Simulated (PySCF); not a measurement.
How exact exchange moves a shielding

Molecule: `InChI=1S/CH8Ge2S/c1-3-4-2/h3H2,1-2H3`.

Molfile (atoms numbered from 1):
```
CH8Ge2S
     RDKit          3D

 12 11  0  0  0  0  0  0  0  0999 V2000
   -1.8134    0.3172    0.0042 C   0  0  0  0  0  0  0  0  0  0  0  0
   -0.5900   -1.1694    0.3063 Ge  0  0  0  0  0  4  0  0  0  0  0  0
    1.2791   -0.4743    1.3275 S   0  0  0  0  0  0  0  0  0  0  0  0
    2.0115    0.9651   -0.2037 Ge  0  0  0  0  0  4  0  0  0  0  0  0
   -1.3690    1.0502   -0.6844 H   0  0  0  0  0  0  0  0  0  0  0  0
   -2.7522   -0.0511   -0.4361 H   0  0  0  0  0  0  0  0  0  0  0  0
   -2.0359    0.8179    0.9569 H   0  0  0  0  0  0  0  0  0  0  0  0
   -0.2085   -1.8422   -1.0281 H   0  0  0  0  0  0  0  0  0  0  0  0
   -1.1893   -2.2050    1.2740 H   0  0  0  0  0  0  0  0  0  0  0  0
    1.8165    0.3680   -1.6106 H   0  0  0  0  0  0  0  0  0  0  0  0
    3.5019    1.1844    0.0921 H   0  0  0  0  0  0  0  0  0  0  0  0
    1.2552    2.3037   -0.1097 H   0  0  0  0  0  0  0  0  0  0  0  0
  1  2  1  0
  2  3  1  0
  3  4  1  0
  1  5  1  0
  1  6  1  0
  1  7  1  0
  2  8  1  0
  2  9  1  0
  4 10  1  0
  4 11  1  0
  4 12  1  0
M  END
```

GIAO shieldings (ppm, equivalent atoms averaged) in PySCF on the PBE0-D3(BJ)/def2-SVP geometry, basis pcSseg-1, gas phase, non-relativistic:

| functional | exact exchange (%) | σ(Ge2) | σ(Ge4) | σ(S3) |
| --- | --- | --- | --- | --- |
| BLYP | 0 | 1293.4 | 1400.6 | 739.0 |
| BP86 | 0 | 1310.4 | 1415.9 | 762.3 |
| PBE | 0 | 1318.9 | 1424.3 | 769.9 |
| B3LYP | 20 | 1348.6 | 1449.9 | 779.5 |
| PBE0 | 25 | 1386.3 | 1484.2 | 815.7 |
| BHandHLYP | 50 | 1429.8 | 1523.5 | 831.4 |
| HF | 100 | 1557.6 | 1640.5 | 907.2 |

(1) Fit each shielding as a line in the percentage of exact exchange.

(2) What does the line predict for mPW1PW91 (25 %), and what does the run give?

## Answers

(1) σ(Ge2) = 1308.3 + 2.50 x (rms 9.9 ppm); σ(Ge4) = 1413.9 + 2.26 x (rms 9.1 ppm); σ(S3) = 758.9 + 1.50 x (rms 11.9 ppm). The functionals also differ in their semilocal parts, which the line can't hold; Hartree–Fock has no correlation at all.

(2) σ(Ge2): 1370.8 predicted, 1379.2 computed; σ(Ge4): 1470.4 predicted, 1475.9 computed; σ(S3): 796.4 predicted, 810.6 computed ppm.

Time and hardware: 8 timed runs behind this (inputs of 12 atoms) needed 14 to 38 s of wall time each (median 25 s), on one thread of Intel Xeon Platinum 8259CL. For example: HF/pcSseg-1 NMR shielding, 14 s; PBE0/pcSseg-1 NMR shielding, 23 s; mPW1PW91/pcSseg-1 NMR shielding, 24 s; BHandHLYP/pcSseg-1 NMR shielding, 25 s; BLYP/pcSseg-1 NMR shielding, 37 s; PBE/pcSseg-1 NMR shielding, 38 s. This isn't a like-for-like benchmark. The hosts were shared with other jobs, which can slow a run.
